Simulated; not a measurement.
Two members of one family (Cyclo-(X2GeNMe)n), computed with an electronic-structure code in the gas phase. Binding counts from free atoms in the multiplicity of their measured ground term, without zero-point energy. The structures are stationary points that may keep the symmetry of their start.

First: cyclo-(Cl2GeNMe)2 (singlet, charge 0, PBE-D4/def2-SVP geometry).

```csv
atom,x (Å),y (Å),z (Å)
Ge1,1.099,-0.747,-0.128
Cl2,1.329,-2.452,-1.446
Cl3,2.996,-0.513,0.888
N4,-0.441,-0.809,0.902
C5,-1.165,-1.969,1.396
Ge6,-1.104,0.740,0.128
Cl7,-1.411,2.462,1.403
Cl8,-2.963,0.447,-0.945
N9,0.465,0.834,-0.841
C10,1.171,1.976,-1.396
H11,-1.636,-2.579,0.592
H12,-0.482,-2.628,1.971
H13,-1.964,-1.650,2.095
H14,0.768,2.925,-0.984
H15,2.249,1.941,-1.130
H16,1.090,2.020,-2.504
```

```csv
level,HOMO (eV),LUMO (eV),gap (eV),binding per atom (eV)
PBE-D4/def2-SVP,-5.88,-2.69,3.19,3.77
r2SCAN-D4/def2-TZVP,-6.40,-2.76,3.63,3.66
B3LYP-D4/6-31G,-7.36,-2.87,4.49,3.44
PBE0-D4/def2-SVP,-7.35,-1.79,5.56,3.69
ωB97M-V/def2-TZVP,-9.79,-0.03,9.76,3.65
```

Second: cyclo-(F2GeNMe)3 (singlet, charge 0, PBE-D4/def2-SVP geometry).

```xyz
24

Ge   -0.220    0.158   -1.855
F    -0.877    1.409   -2.885
F     0.245   -1.046   -3.034
N    -1.464   -0.584   -0.758
C    -2.628   -1.258   -1.372
Ge   -1.393   -0.448    1.056
F    -2.117   -1.885    1.736
F    -2.435    0.814    1.672
N     0.308   -0.317    1.692
C     0.586   -0.778    3.070
Ge    1.661    0.443    0.749
F     3.045   -0.622    0.840
F     2.292    1.889    1.501
N     1.167    0.902   -0.942
C     1.999    1.901   -1.653
H    -3.046   -2.001   -0.666
H    -3.429   -0.543   -1.652
H    -2.308   -1.807   -2.282
H     1.602   -1.220    3.120
H    -0.135   -1.569    3.352
H     0.519    0.047    3.810
H     1.372    2.464   -2.371
H     2.837    1.428   -2.206
H     2.417    2.623   -0.925
```

Question: What does the change do? Estimate second minus first.

Answer: 
| level | Δ HOMO (eV) | Δ LUMO (eV) | Δ gap (eV) | Δ binding per atom (eV) |
| --- | --- | --- | --- | --- |
| PBE-D4/def2-SVP | -0.73 | 0.39 | 1.12 | 0.41 |
| r2SCAN-D4/def2-TZVP | -0.70 | 0.48 | 1.18 | 0.38 |
| B3LYP-D4/6-31G | -0.73 | 0.60 | 1.33 | 0.47 |
| PBE0-D4/def2-SVP | -0.83 | 0.49 | 1.31 | 0.36 |
| ωB97M-V/def2-TZVP | -0.79 | 0.53 | 1.32 | 0.38 |

Run times: 16 timed runs behind this (inputs of 16 to 24 atoms) took 2.4 to 79 s of wall time each (median 14 s), on 2 threads of AMD EPYC 7R13, plus one NVIDIA H100 GPU for 13 of the runs. Among them: r2SCAN-D4/def2-TZVP single point (3 runs), 2.7 to 22 s each on one NVIDIA H100 GPU, with 2 threads; PBE-D4/def2-SVP relaxation (2 runs), 43 to 79 s each on one NVIDIA H100 GPU, with 2 threads. Launch command of the longest: `dft run in.yaml --threads 2 --pin off --events-out ev --progress --plain --max-ram 32768MiB --backend cuda --devices 0, --max-vram 18GiB`. The times give a sense of scale, and aren't a controlled comparison. The hosts and some GPUs were shared, so the times are rough. The program was a development build.
